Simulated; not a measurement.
Gas-phase electronic energies from the program, PBE0-D4/def2-TZVP geometries. CCSD(T)/CBS adds triple-zeta CCSD(T) − MP2 to the extrapolated MP2 energy (def2 sets, frozen cores). This one scheme is used for every species. Functionals use def2-TZVPP. B3LYP here is the variant with VWN-RPA as its local correlation; programs differ in this. Each species was taken in one conformer, which may not be the lowest. Close contacts that the SMILES don't draw, and that count in the energies: H···Al 1.82 Å in `[AlH2][SiH2][O][AlH][SiH3]`.

Consider the ligand exchange at the Si–C bond: `CC[SiH2][AlH2]` + `[OH][AlH][SiH3]` → `[AlH2][SiH2][O][AlH][SiH3]` + `CC`.

`CC[SiH2][AlH2]`:

Cartesian coordinates in Å:
```
C -0.690 1.450 -0.718
C -1.211 0.325 0.170
Si 0.165 -0.585 1.092
Al 1.846 -1.597 -0.389
H -0.015 1.069 -1.490
H -1.504 1.973 -1.227
H -0.136 2.193 -0.137
H -1.767 -0.405 -0.428
H -1.918 0.717 0.909
H 0.843 0.380 2.014
H -0.428 -1.642 1.970
H 3.130 -2.324 0.206
H 1.684 -1.554 -1.973
```

`[OH][AlH][SiH3]`:

```xyz
8

O     1.292   -1.694   -0.489
Al    0.176   -0.884    0.503
Si   -0.563    1.315   -0.276
H     1.641   -2.559   -0.283
H    -0.314   -1.588    1.842
H    -0.380    2.342    0.791
H    -2.019    1.290   -0.601
H     0.168    1.777   -1.487
```

`[AlH2][SiH2][O][AlH][SiH3]`:

```xyz
13

Al    1.140   -0.768    0.599
Si    1.049    0.154   -1.689
O     0.297    1.565   -1.289
Al   -0.384    1.568    0.302
Si   -1.631   -0.573    0.649
H     1.948   -1.722    1.569
H     0.915    0.785    1.309
H     2.397    0.412   -2.274
H     0.277   -0.627   -2.698
H    -0.806    2.887    1.055
H    -2.284   -1.341   -0.444
H    -2.424   -0.744    1.898
H    -0.494   -1.595    1.012
```

`CC`:

Z-matrix (Å, degrees):
```
C
C 1 1.519
H 1 1.093 2 111.4
H 1 1.093 2 111.4 3 120.0
H 1 1.093 2 111.4 3 -120.0
H 2 1.093 1 111.4 3 180.0
H 2 1.093 1 111.4 3 -60.0
H 2 1.093 1 111.4 3 60.0
```

| level | ΔE (kcal/mol) | difference from CCSD(T)/CBS |
| --- | --- | --- |
| PBE-D4 | -40.4 | -2.0 |
| r2SCAN-D4 | -42.5 | -4.1 |
| PBE0-D4 | -40.6 | -2.2 |
| B3LYP-D4 | -36.6 | 1.8 |
| ωB97X-V | -37.7 | 0.7 |
| ωB97M-V | -39.2 | -0.8 |
| B2PLYP | -35.6 | 2.8 |
| PBE | -38.4 | 0.0 |
| r2SCAN | -42.1 | -3.7 |
| PBE0 | -39.0 | -0.6 |
| B3LYP | -33.4 | 5.0 |
| HF/def2-TZVPP | -29.1 | 9.3 |
| MP2/def2-TZVPP | -38.3 | 0.1 |
| SCS-MP2/def2-TZVPP | -36.7 | 1.7 |
| CCSD/def2-TZVPP | -36.1 | 2.3 |
| CCSD(T)/def2-TZVPP | -37.8 | 0.6 |
| HF/def2-QZVPP | -29.4 | 9.0 |
| MP2/def2-QZVPP | -38.8 | -0.4 |
| SCS-MP2/def2-QZVPP | -37.0 | 1.4 |
| HF/CBS(def2) | -29.5 | 8.9 |
| MP2/CBS(def2) | -39.0 | -0.6 |
| CCSD/CBS(def2) | -36.8 | 1.6 |
| CCSD(T)/CBS | -38.4 | 0 |

Largest T1 diagnostic among the species: 0.015.

The D4 term adds −3.3 kcal/mol with B3LYP and −1.7 kcal/mol with PBE0; it sums over pairs of atoms, weighted by their polarisabilities, and B3LYP, whose exchange is more repulsive, gets the larger term. In def2-TZVPP, CCSD(T) changes the Hartree–Fock value by −8.7 kcal/mol (the triples alone add −1.7 kcal/mol) and MP2 changes it by −9.3 kcal/mol.

CCSD(T)/CBS has its own doubt, a few kJ/mol and more with outer-core shells, so smaller differences from it don't rank the levels.

Wall times of runs on species here (8 to 13 atoms): PBE-D4/def2-TZVPP single point (4 runs), 0.75 to 4.7 s each on 2 to 4 threads; B3LYP-D4/def2-TZVPP single point (4 runs), 0.9 to 11 s each on 2 to 4 threads; B97M-V/def2-TZVPP single point (3 runs), 1.8 to 17 s each on 2 to 4 threads; MP2/def2-QZVPP single point (3 runs), 13 to 42 s each on 2 to 4 threads; PBE0-D4/def2-TZVP vibrational analysis (3 runs), 20 s to 5 min each on 2 to 4 threads; CCSD(T)/def2-QZVPP single point, 4.8 min on 2 threads. The processor was Arm Neoverse V1 (where recorded). Some hosts were shared with other jobs. The program was a development build.
